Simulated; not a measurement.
Ionisation ladder of silicon, from Si3+ to Si13+. Each ion is in the ground configuration listed by NIST, and IE = E(next ion) - E(this ion), with E = 0 for the bare nucleus. Calculated with a radial shooting solver on a logarithmic mesh with Libxc functionals: non-relativistic Kohn-Sham, PBE, spin-polarised, spherical densities, point nucleus; open shells are filled with parallel spins first.

| species | configuration | IE, Delta-SCF (eV) | -e(HOMO) (eV) | HOMO | IE, NIST (eV) | kind | error (eV) |
|---|---|---|---|---|---|---|---|
| Si3+ | [Ne] 3s1 | 45.575 | 40.317 | 3s up | 45.142 | exp. | +0.433 |
| Si4+ | [Ne] | 167.10 | 148.52 | 2p | 166.77 | exp. | +0.3 |
| Si5+ | [He] 2s2 2p5 | 205.69 | 186.06 | 2p down | 205.28 | semi-emp. | +0.4 |
| Si6+ | [He] 2s2 2p4 | 245.91 | 225.60 | 2p down | 246.57 | semi-emp. | -0.7 |
| Si7+ | [He] 2s2 2p3 | 304.42 | 281.18 | 2p up | 303.59 | semi-emp. | +0.8 |
| Si8+ | [He] 2s2 2p2 | 352.10 | 327.99 | 2p up | 351.3 | semi-emp. | +0.8 |
| Si9+ | [He] 2s2 2p1 | 400.99 | 376.43 | 2p up | 401.38 | semi-emp. | -0.4 |
| Si10+ | [He] 2s2 | 472.52 | 453.01 | 2s | 476.27 | semi-emp. | -3.8 |
| Si11+ | [He] 2s1 | 523.09 | 503.15 | 2s up | 523.42 | theory | -0.3 |
| Si12+ | [He] | 2430.7 | 2347.3 | 1s | 2437.7 | theory | -7.0 |
| Si13+ | 1s1 | 2664.4 | 2577.6 | 1s up | 2673.2 | theory | -8.8 |

Reference values: NIST Atomic Spectra Database (exp. = measured, semi-emp. = semi-empirical, theory = theoretical value adopted there). The ionisation energy per charge of the ion left behind rises most, in proportion, at Si12+ ([He]), from 43.591 to 186.97 eV. Against the entries that are not theoretical the mean signed error is +0.1 % and the largest +1.0 %. Open shells are spherical and high-spin; term and fine-structure splittings are not resolved.

Cost: 11 timed runs behind this took 0.02 to 2.3 s of wall time each (median 0.04 s), on one thread (processor not recorded).
